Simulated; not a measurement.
```yaml
crystal:
  periodic: [false, false, false]
  atoms:
    - {symbol: Ca, position_ang: [2.067253, 0.107768, 0.795017]}
    - {symbol: Ca, position_ang: [-0.211336, 1.405112, -1.702419]}
    - {symbol: Ca, position_ang: [-0.420033, -2.065258, -0.689568]}
    - {symbol: Ca, position_ang: [-1.435890, 0.552381, 1.596970]}
    - {symbol: Se, position_ang: [1.673750, -0.643983, -1.861630]}
    - {symbol: Se, position_ang: [0.246439, -1.637888, 1.984548]}
    - {symbol: Se, position_ang: [-2.409778, -0.125583, -0.926836]}
    - {symbol: Se, position_ang: [0.489585, 2.407460, 0.803919]}
basis:
  gaussian: {orbitals: def2-TZVPD}
total_charge: -1
magnetization: {spin_polarized: true, initial_magnetization: 1}
hamiltonian: {xc: pbe0, dispersion: d4}
scf: {omitted_lower_state_checks: [starts]}
output: {orbitals: {seedname: orbitals}}
```

```sh
$ dft run in.yaml --threads 4 --pin off --events-out ev --progress --plain --max-ram 4787MiB
```

Question: Does this run fit into the memory that it is given?

Answer: No. It has 372 basis functions, and the program plans for 9 GiB where 5 GiB are given.

The PBE0-D4/def2-TZVPD single point behind this (8 atoms in its input) lasted 3.2 s of wall time on 4 threads of AMD EPYC 9R45. The host was shared, and the program was a development build.
